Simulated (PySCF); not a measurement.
# Telling isomers of C8H8F2 apart by NMR

Computational details: shielding tensors at PBE0/pcSseg-1 (GIAO), GFN2-xTB structure, in PySCF (fast rotation and ring inversion assumed for equivalent nuclei, one computed conformer, no solvent, relativity neglected).

References, each an isolated molecule treated in the same way: 1H and 13C against TMS. Splittings of carbon signals by F and P are missing where no couplings were computed. Where no couplings were computed, multiplicities follow the n + 1 count of equivalent neighbours, and m marks all less simple cases (inequivalent or close neighbours, rings, F or P nearby). Shifts are as computed. Against solution values, carbons near 30 ppm lie about +3 ppm off and those near 130 ppm about +5 ppm. Of 1211 compounds with measured shifts, 218 miss one by over three times the rms of a fit or turn the order of signals round; such compounds aren't used in these exercises.

(1) Tabulate the signals of `FC(F)Cc1ccccc1`, `C[C@@]12C=C(F)[C@@H](C=C1F)C2`, `FC(F)C1=CC2(C=C1)CC2` and their relative energies.

(2) What is the quickest way to tell FC(F)Cc1ccccc1 from FC(F)C1=CC2(C=C1)CC2?

(3) What is the quickest way to tell FC(F)Cc1ccccc1 from C[C@@]12C=C(F)[C@@H](C=C1F)C2?

(4) What is the quickest way to tell C[C@@]12C=C(F)[C@@H](C=C1F)C2 from FC(F)C1=CC2(C=C1)CC2?

Results:

(1) 
| SMILES | carbon types | δC | δH | E rel. (kcal/mol) |
| --- | --- | --- | --- | --- |
| FC(F)Cc1ccccc1 | 1×C 6×CH 1×CH2 | 139.3, 135.8, 134.5, 133.1, 124.6, 47.0 | 7.69 (m, 2H), 7.63 (m, 1H), 7.61 (m, 2H), 5.94 (m, 1H), 3.12 (m, 2H) | 0.0 |
| C[C@@]12C=C(F)[C@@H](C=C1F)C2 | 3×C 3×CH 1×CH2 1×CH3 | 198.9, 198.1, 119.2, 117.0, 82.6, 56.5, 49.6, 16.2 | 6.07 (m, 1H), 5.73 (m, 1H), 2.97 (m, 1H), 2.47 (m, 1H), 2.40 (m, 1H), 1.42 (s, 3H) | 53.6 |
| FC(F)C1=CC2(C=C1)CC2 | 2×C 4×CH 2×CH2 | 149.1, 146.8, 146.6, 134.3, 118.8, 41.4, 16.6 | 6.85 (m, 1H), 6.72 (m, 1H), 6.64 (m, 1H), 6.40 (d, 1H), 1.69 (m, 2H), 1.68 (m, 2H) | 42.0 |

Energies are electronic energies at PBE0/pcSseg-1 on these geometries, without zero-point or thermal terms, each for the one conformer computed, which needn't be the lowest.

(2) Count the carbon signals: 6 against 7. The first has an sp3 CH2 on an aromatic ring at 47.0 ppm, the second a three-membered-ring carbon (C) at 41.4 ppm. Their most deshielded carbons lie at 139.3 and 149.1 ppm. In the proton spectra the most deshielded non-exchanging signals are 7.69 (m, 2H) and 6.85 (m, 1H).

(3) Count the carbon signals: 6 against 8. The first has a substituted aromatic carbon (C) at 139.3 ppm, the second an allylic quaternary sp3 carbon (C) at 56.5 ppm. Their most deshielded carbons lie at 139.3 and 198.9 ppm. In the proton spectra the most deshielded non-exchanging signals are 7.69 (m, 2H) and 6.07 (m, 1H).

(4) Count the carbon signals: 8 against 7. The first has an sp3 CH2 in a ring at 82.6 ppm, the second a three-membered-ring carbon (CH2) at 16.6 ppm. Their most deshielded carbons lie at 198.9 and 149.1 ppm. In the proton spectra the most deshielded non-exchanging signals are 6.07 (m, 1H) and 6.85 (m, 1H).

Time and hardware: 3 timed runs behind this (PBE0/pcSseg-1 NMR shielding; inputs of 18 atoms) took 41 to 76 s of wall time each, on one thread of Arm Neoverse N1 (where recorded). Some hosts were shared, so the times are rough.
